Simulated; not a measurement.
The gradient vanishes at this geometry of GaH2F (point group C2v).

```xyz
4

Ga     0.0645     0.0000    -0.1188
F     -0.7843     0.0000     1.4466
H     -0.9031     0.0000    -1.3484
H      1.6228     0.0000     0.0207
```
Charge 0, spin multiplicity 1.

**Question.** A frequency calculation with PBE-D3(BJ)/def2-TZVP, restricted follows. What does it show?

**Answer.** Minimum. Modes (cm⁻¹): 499, 611, 632, 702, 1951, 1973. The finite-difference Hessian keeps the D3 coordination weights fixed.
